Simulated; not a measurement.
Lu3+, configuration [Xe] 4f14. All-electron calculation, Dirac Kohn-Sham, BLYP, spin-unpolarised, spherical densities, point nucleus; speed of light set to 274.072 atomic units (2 times the physical value, a model run). Program: a radial shooting solver on a logarithmic mesh with Libxc functionals.

Normalised radial functions P(r) = r R(r) (large component), r in bohr:

r	5p1/2	5p3/2
0.0007087	0.0008	0.0003
0.0009376	0.0012	0.0006
0.001241	0.0018	0.0010
0.001628	0.0027	0.0018
0.002155	0.0043	0.0030
0.002851	0.0068	0.0051
0.003772	0.0109	0.0086
0.004991	0.0173	0.0143
0.006604	0.0274	0.0235
0.008668	0.0424	0.0375
0.01147	0.0650	0.0589
0.01517	0.0967	0.0895
0.02008	0.1374	0.1295
0.02657	0.1830	0.1753
0.03515	0.2208	0.2153
0.04614	0.2280	0.2268
0.06104	0.1745	0.1800
0.08077	0.0381	0.0505
0.1069	-0.1575	-0.1423
0.1414	-0.3133	-0.3039
0.1871	-0.2823	-0.2876
0.2456	-0.0107	-0.0303
0.3249	0.3598	0.3395
0.4299	0.4875	0.4863
0.5688	0.1697	0.1945
0.7527	-0.4165	-0.3800
0.9879	-0.8711	-0.8451
1.307	-0.9662	-0.9631
1.73	-0.7223	-0.7364
2.288	-0.3764	-0.3929
3.028	-0.1316	-0.1412
4.006	-0.0275	-0.0305

5p1/2: eigenvalue -57.146 eV, 3 radial nodes at r = 0.0856, 0.248, 0.620 bohr, <r> = 1.39 bohr, 90 % of the charge inside 2.04 bohr. 5p3/2: eigenvalue -55.661 eV, 3 radial nodes at r = 0.0874, 0.251, 0.630 bohr, <r> = 1.42 bohr, 90 % of the charge inside 2.07 bohr.

Run time: the run behind this took 0.18 s of wall time on one thread (processor not recorded).
